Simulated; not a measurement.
## Ligand exchange: BrF + BH2I → IBr + BH2F

Species: BrF (bromine fluoride), singlet; BH2I `BI`, singlet; IBr (iodine monobromide), singlet; BH2F `BF`, singlet. The partners trade F for I: Br–F and B–I bonds give way to Br–I and B–F.

Shapes, held fixed at every level: PBE0-D4/def2-TZVP. Programs: an electronic-structure code. The zero-point and thermal change to 298 K, harmonic and unscaled (PBE0-D4/def2-TZVP), is +4.1 kJ/mol.

| level | kind | ΔH(298 K) (kJ/mol) | less CCSD(T)/def2-TZVPP | core time (sum over the molecules) |
| --- | --- | --- | --- | --- |
| SPW92/def2-TZVPP | LDA | -259.7 | +1.9 | 3.6 s |
| r2SCAN-D4/def2-TZVPP | meta-GGA | -264.8 | -3.2 | 13 s |
| wB97M-V/def2-TZVPP | range-separated hybrid | -267.3 | -5.7 | 22 s |
| wB97X-V/def2-TZVPP | range-separated hybrid | -263.8 | -2.2 | 17 s |
| CCSD(T)/def2-SVP | coupled cluster or CI | -278.3 | -16.7 | 4.8 s |
| CCSD/def2-SVP | coupled cluster or CI | -282.7 | -21.1 | – |
| CCSD/def2-TZVPP | coupled cluster or CI | -267.1 | -5.5 | – |
| CCSD(T)/def2-TZVPP | coupled cluster or CI | -261.6 | 0.0 | 20 s |

The highest level, CCSD(T)/def2-TZVPP, gives ΔH(298 K) = -261.6 kJ/mol; the levels span -282.7 to -259.7. The column of differences is taken from that level and isn't an error. No measured value is set beside it here. For atoms past krypton def2 sets carry core potentials with scalar relativity. Relativity is left out for Br. Outer-core shells of Br, I are correlated, in sets that cover them unevenly. Core time is wall time times threads, on shared x86 and Arm servers, and rough.

Cost: 28 timed runs behind this (inputs of 2 to 4 atoms) took 0.2 to 7.5 s of wall time each (median 1.1 s), on 2 to 4 threads of various AMD EPYC and Arm Neoverse processors (where recorded). For example: CCSD(T)/def2-SVP single point (4 runs), 0.2 to 0.45 s each; PBE0-D4/def2-TZVP vibrational analysis (4 runs), 2.1 to 7.5 s each. Each time covers all that its run computed. Some hosts were shared with other jobs. The program was a development build.
